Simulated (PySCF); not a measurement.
## Spin states of SrAt

Unrestricted PBE0; PySCF, scalar-relativistic core potentials, basis sets Sr def2-SVP with ECP28, At def2-SVP with ECP60. Outer shells of the fragments: Sr 5s2; At 5d10 6s2 6p5.

Followed along the bond (rough minima from three points):

| 2Ms+1 | unpaired | ⟨S²⟩ at the start | R at minimum (Å) | Te (eV) |
| --- | --- | --- | --- | --- |
| 2 | σ ↑ | 0.75 | 3.09 | 0.00 |
| 2 | π ↑ | 0.75 | 3.07 | 1.56 |
| 4 | σ ↑, π ↑↑ | 3.75 | none in the scan | ≤ 4.50 |

Solutions found at the starting distance of 3.135 Å, counted from the lowest of them; the search is not exhaustive and high or unbound solutions are not listed, so other states can lie among these:

```json
{"2Ms+1": "2", "unpaired": "σ ↑", "term": "²Σ⁺", "E (eV)": "0.00", "⟨S²⟩": "0.75", "⟨Lz²⟩": "0.00", "μ (D)": "-5.40"}
{"2Ms+1": "2", "unpaired": "π ↑", "term": "²Π", "E (eV)": "1.57", "⟨S²⟩": "0.75", "⟨Lz²⟩": "1.00", "μ (D)": "-4.27"}
{"2Ms+1": "2", "unpaired": "δ ↑", "term": "²Δ", "E (eV)": "1.80", "⟨S²⟩": "0.75", "⟨Lz²⟩": "4.00", "μ (D)": "-8.91"}
{"2Ms+1": "4", "unpaired": "σ ↑, π ↑↑", "term": "mixed", "E (eV)": "4.72", "⟨S²⟩": "3.75", "⟨Lz²⟩": "2.02", "μ (D)": "2.38"}
{"2Ms+1": "4", "unpaired": "σ ↑↑, π ↑", "term": "mixed", "E (eV)": "4.78", "⟨S²⟩": "3.75", "⟨Lz²⟩": "2.03", "μ (D)": "4.99"}
{"2Ms+1": "4", "unpaired": "σ ↑, π ↑↑", "term": "mixed", "E (eV)": "4.83", "⟨S²⟩": "3.75", "⟨Lz²⟩": "2.01", "μ (D)": "4.37"}
{"2Ms+1": "4", "unpaired": "σ ↑, π ↑, δ ↑", "term": "mixed", "E (eV)": "4.92", "⟨S²⟩": "3.75", "⟨Lz²⟩": "5.00", "μ (D)": "2.64"}
{"2Ms+1": "4", "unpaired": "σ ↑, π ↑, δ ↑", "term": "mixed", "E (eV)": "4.93", "⟨S²⟩": "3.75", "⟨Lz²⟩": "4.85", "μ (D)": "2.77"}
```

A term symbol is given only where ⟨S²⟩ and ⟨Lz²⟩ are close to those of a pure state; real π, δ and φ orbitals otherwise mix terms. A positive dipole means Sr(−)At(+).

Spin–orbit coupling is left out, which matters for elements this heavy, above all for dissociation energies. Counting both spins, an empty level lies below a filled one in some of these solutions, because spin and occupation are held.

Cost: the PySCF run behind this (2 atoms in its input) took 14 s (wall time) on one thread of Arm Neoverse V1. The host was shared with other jobs.
